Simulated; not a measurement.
Results of a calculation; reference values are marked as such.
Species: S I. Configuration: [Ne] 3s2 3p4. Level of theory: scalar-relativistic Kohn-Sham, exchange-only LDA, spin-polarised, spherical densities, point nucleus; open shells are filled with parallel spins first (a radial shooting solver on a logarithmic mesh with Libxc functionals).

Normalised radial functions P(r) = r R(r), r in bohr:

```
   r/bohr * 2p up, o 3p down (the largest magnitude, 1.44, reaches the edge; | marks zero, & curves that meet)
 0.006883                             &
 0.009479                             &
  0.01295                             &
  0.01769                             o*
  0.02436                             o*
  0.03328                             |o*
  0.04547                             |o  *
  0.06262                             | o   *
  0.08555                             | o      *
   0.1169                             |   o         *
   0.1609                             |    o             *
   0.2199                             |     o                 *
   0.3004                             |     o                    *
   0.4137                             |   o                     *
   0.5651                             o                   *
   0.7721                        o    |            *
    1.063                   o         |     *
    1.453                o            | *
    1.984                o            *
    2.733                    o        *
    3.733                       o     *
      5.1                          o  *
    7.024                            o*
    9.596                             &
    13.11                             &
    18.05                             &
    24.66                             &
    33.69                             &
     46.4                             &
    63.39                             &
```

2p up: eigenvalue -154.87 eV, 0 radial nodes, <r> = 0.444 bohr, 90 % of the charge inside 0.741 bohr. 3p down: eigenvalue -4.729 eV, 1 radial node at r = 0.579 bohr, <r> = 2.17 bohr, 90 % of the charge inside 3.52 bohr.

The calculation behind this took 0.1 s of wall time on one thread (processor not recorded).
